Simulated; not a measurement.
A set of 12 reactions (redistribution), with CCSD(T)/CBS values in kJ/mol:

| reaction | ΔE |
| --- | --- |
| `OB(O)[Te][SiH3]` + `ClC[TeH]` → `[SiH3][Te]CCl` + `OB(O)[TeH]` | 8.0 |
| `C[CH2][AlH][O][SiH3]` + `C[SiH2][GeH3]` → `C[SiH2][AlH][O][SiH3]` + `C[CH2][GeH3]` | 23.6 |
| `[F][GeH2][SiH3]` + `OCBF` → `OCB[SiH3]` + `[F][GeH2][F]` | 110.0 |
| `[CH3][GeH]([CH3])[Cl]` + `[OH][Al]([F])[CH2][SeH]` → `[CH3][GeH]([Cl])[SeH]` + `C[CH2][Al]([OH])[F]` | -49.6 |
| `C[O][Ge][S]C` + `F[CH2][AlH2]` → `C[S][Ge][F]` + `CO[CH2][AlH2]` | -47.2 |
| `OCSP` + `BS[SiH2]C` → `C[SiH2]SP` + `BSCO` | -10.2 |
| `C[CH2][AlH][OH]` + `OC([SiH3])O[SiH3]` → `C[CH2][AlH][SiH3]` + `OC(O)O[SiH3]` | 135.1 |
| `F[CH2][ZnH]` + `C#CC[SiH3]` → `C#[C][ZnH]` + `FCC[SiH3]` | -75.5 |
| `N[SiH2]O[SiH2]N` + `N[SiH](O)S[SiH3]` → `N[SiH2]S[SiH3]` + `N[SiH2]O[SiH](N)O` | -11.0 |
| `[O]=[Ta]([OH])([F])[F]` + `[O]=[Nb]([OH])([Cl])[Cl]` → `[O]=[Ta]([OH])([OH])[F]` + `[O]=[Nb]([F])([Cl])[Cl]` | 8.8 |
| `C[Te][Te]C` + `CBF` → `C[Te]C` + `C[Te]BF` | 73.5 |
| `BC[SiH2][NH][AlH2]` + `NCN[SiH3]` → `NC[SiH2][NH][AlH2]` + `BCN[SiH3]` | 60.6 |

Computed with an electronic-structure code on PBE0-D4/def2-TZVP structures; ΔE is electronic, products minus reactants. CCSD(T)/CBS is the MP2 limit (def2-TZVPP, def2-QZVPP) plus CCSD(T) − MP2 in def2-TZVPP, frozen cores. This one scheme is used for every species. DFT in def2-TZVPP. B3LYP here is the variant with VWN-RPA as its local correlation; programs differ in this. def2 core potentials past Kr. For Ge, Nb, Se, Ta, Te outer-core shells are correlated without core-valence functions, which leaves a few kJ/mol of doubt a bond. Scalar relativity is left out up to krypton. Each species was taken in one conformer, which may not be the lowest. Close contacts that the SMILES don't draw, and that count in the energies: Se···Al 2.74 Å in `[OH][Al]([F])[CH2][SeH]`.

Task: Give the mean, mean absolute and largest difference (level minus CCSD(T)/CBS, kJ/mol) for: PBE-D4, r2SCAN-D4, B3LYP-D4, ωB97X-V, B2PLYP, r2SCAN, HF/def2-TZVPP, MP2/def2-TZVPP, SCS-MP2/def2-TZVPP, HF/def2-QZVPP, MP2/def2-QZVPP, SCS-MP2/def2-QZVPP, HF/CBS(def2), MP2/CBS(def2). (An estimate is asked.)

Result: Computed: 
```json
{"level": "PBE-D4", "mean": "-1.4", "mean absolute": "4.3", "largest": "-19.1"}
{"level": "r2SCAN-D4", "mean": "-0.4", "mean absolute": "2.3", "largest": "-8.7"}
{"level": "B3LYP-D4", "mean": "0.9", "mean absolute": "3.0", "largest": "9.5"}
{"level": "ωB97X-V", "mean": "-1.9", "mean absolute": "2.5", "largest": "-9.9"}
{"level": "B2PLYP", "mean": "0.3", "mean absolute": "1.8", "largest": "-5.3"}
{"level": "r2SCAN", "mean": "-0.4", "mean absolute": "2.3", "largest": "-9.0"}
{"level": "HF/def2-TZVPP", "mean": "-2.3", "mean absolute": "6.2", "largest": "-13.9"}
{"level": "MP2/def2-TZVPP", "mean": "0.1", "mean absolute": "3.0", "largest": "-8.5"}
{"level": "SCS-MP2/def2-TZVPP", "mean": "-0.8", "mean absolute": "3.0", "largest": "-8.4"}
{"level": "HF/def2-QZVPP", "mean": "-2.1", "mean absolute": "6.4", "largest": "-14.2"}
{"level": "MP2/def2-QZVPP", "mean": "1.4", "mean absolute": "2.2", "largest": "12.7"}
{"level": "SCS-MP2/def2-QZVPP", "mean": "0.4", "mean absolute": "2.3", "largest": "11.1"}
{"level": "HF/CBS(def2)", "mean": "-2.0", "mean absolute": "6.4", "largest": "-14.2"}
{"level": "MP2/CBS(def2)", "mean": "2.2", "mean absolute": "2.6", "largest": "14.5"}
```

The largest T1 diagnostic in the set is 0.021, for `[O]=[Nb]([OH])([Cl])[Cl]` (customary mark 0.02).

CCSD(T)/CBS is a level of theory with its own doubt, and the functionals carry their triple-zeta basis error, so these figures describe this set and don't rank the functionals.

Wall times of runs on species here (5 to 14 atoms): PBE-D4/def2-TZVPP single point (48 runs), 0.75 to 9.6 s each on 2 to 4 threads, plus one NVIDIA H100 GPU for one of the runs; B3LYP-D4/def2-TZVPP single point (48 runs), 1.1 to 18 s each on 2 to 4 threads, plus one NVIDIA H100 GPU for one of the runs; wB97X-V/def2-TZVPP single point (48 runs), 2 to 32 s each on 2 to 4 threads, plus one NVIDIA H100 GPU for one of the runs; CCSD(T)/def2-QZVPP single point (3 runs), 6.5 to 23 s each on one NVIDIA H100 GPU, with 2 threads; PBE0-D4/def2-TZVP relaxation (48 runs), 5.5 s to 3.1 min each on 2 to 4 threads, plus one NVIDIA H100 GPU for 2 of the runs; CCSD(T)/def2-TZVPP single point (46 runs), 1.6 s to 16 min each on 2 to 4 threads, plus one NVIDIA H100 GPU for 4 of the runs. They ran on various AMD EPYC, Arm Neoverse and Intel Xeon processors (where recorded). Some hosts and some GPUs were shared, so the times are rough. The program was a development build.
